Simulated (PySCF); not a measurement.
## Sg⁸⁴⁺: ionisation energy

Sg⁸⁴⁺ [Ar] 3d4 [3d3/2^4, M_J = 0] → Sg⁸⁵⁺ [Ar] 3d3 [3d3/2^3, M_J = 3/2], as a difference of total energies. Computed with PySCF 2.14 in an uncontracted even-tempered set (14 s from 36 bohr⁻², ratio 2.8; 13 p from 47 bohr⁻², ratio 2.8; 8 d from 47 bohr⁻², ratio 2.8; 3 f from 150 bohr⁻², ratio 3), with the two-component X2C-1e Hamiltonian. Correlated levels: [Ne] frozen; the 58 highest virtual spinors dropped. "Screened" scales the spin-orbit matrix elements by Boettger's factors to mimic the two-electron term; Breit and QED terms are absent.

```json
{"method": "GHF (spin-free)", "ionisation energy (eV)": "12116.7"}
{"method": "GMP2 (spin-free)", "ionisation energy (eV)": "12116.8"}
{"method": "GHF (screened spin-orbit)", "ionisation energy (eV)": "12335.1"}
{"method": "GMP2 (screened spin-orbit)", "ionisation energy (eV)": "12336.0"}
```

Breit and QED terms and the two-electron picture change are absent.

The spin-free rows relax to the high-spin LS determinant and lack the spin-orbit shift.

The labels give the starting determinants; with spin-orbit coupling the two ends relaxed to ⟨J²⟩ = 0.00, ⟨L²⟩ = 2.73, ⟨S²⟩ = 2.73 and ⟨J²⟩ = 3.75, ⟨L²⟩ = 7.63, ⟨S²⟩ = 2.30.

For comparison: 12320 ± 200 eV (theoretical estimate listed by NIST; NIST Atomic Spectra Database, ionization energies).
